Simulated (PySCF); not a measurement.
Structure problem from calculated spectra and properties.

Formula: C7H5O2PS.

| Item | Value |
| --- | --- |
| Rotational structure | rotational constants A, B, C: 2.003, 0.505, 0.404 GHz [GFN2-xTB] |
| Dipole | 0.78 D [PBE0/pcSseg-1] |
| NMR, other nuclei | isotropic shieldings of nuclei other than C and H, by class: -73 (1 O), 143 (1 O), 32 (1 P), 123 (1 S) ppm [GIAO PBE0/pcSseg-1] |
| 1H NMR | chemical shifts (computed TMS as zero) by class: 8.71 (1 H), 4.13 (1 H), 4.09 (3 H) ppm [GIAO PBE0/pcSseg-1] |
| 13C NMR | chemical shifts (computed TMS as zero) by class: 171.8 (1 C), 169.4 (1 C), 160.2 (1 C), 152.9 (1 C), 105.0 (1 C), 82.7 (1 C), 53.7 (1 C) ppm [GIAO PBE0/pcSseg-1] |

The electronic properties come from PySCF, for the isolated species, density fitting. Levels stand in brackets. One conformer (not necessarily the lowest) at the GFN2-xTB geometry, without solvent, vibrations or thermal averaging. NMR classes are plain means over equivalent atoms (diastereotopic ones count apart unless rotation or inversion swaps them), as if these changed places fast.

**Question.** Give a SMILES that accounts for the data.

**Answer.** Numbering: `[CH:1]#[C:2][c:3]1[p:4][c:5]([C:6](=[O:7])[O:8][CH3:9])[cH:10][s:11]1`. 7 carbons fall into 7 classes; from least to most shielded: substituted aromatic carbon [C3] (171.8 ppm), ester carbonyl carbon [C6] (169.4 ppm), substituted aromatic carbon [C5] (160.2 ppm), aromatic CH next to a ring sulfur [C10] (152.9 ppm), terminal alkyne carbon [C1] (105.0 ppm), alkyne carbon [C2] (82.7 ppm), methoxy carbon [C9] (53.7 ppm). Hydrogen classes from least to most shielded: 1 H on an aromatic CH next to a ring sulfur, C10 (8.71 ppm), 1 H on a terminal alkyne carbon, C1 (4.13 ppm), 3 H on a methoxy carbon, C9 (4.09 ppm). The other shieldings belong to: -73 ppm, ester carbonyl oxygen [O7]; 143 ppm, ester single-bonded oxygen [O8]; 32 ppm, phosphorus bonded to 2 C [P4]; 123 ppm, thiophene-type sulfur [S11]. The optimised geometry has point group Cs and is an asymmetric top. Structure: `C#Cc1pc(C(=O)OC)cs1`. Computed isomers that give other values at the same levels: `C#Cc1cpc(C(=O)OC)s1` (13C chemical shifts (computed TMS as zero) by class: 182.0 (1 C), 169.1 (1 C), 164.8 (1 C), 149.3 (1 C), 97.4 (1 C), 81.2 (1 C), 53.8 (1 C) ppm). The assignments are read from this structure; whether some other isomer fits the data as well wasn't checked.

Conformer computed: `[CH:1]#[C:2][c:3]1[p:4][c:5]([C:6](=[O:7])[O:8][CH3:9])[cH:10][s:11]1`: P4–C5–C6–O7 180°, C5–C6–O8–C9 180°.

Run times: of two timed runs behind this (PBE0/pcSseg-1 NMR shielding; inputs of 16 atoms), the shorter needed 1.9 min of wall time and the longer 2.6 min, on one thread (processor not recorded).
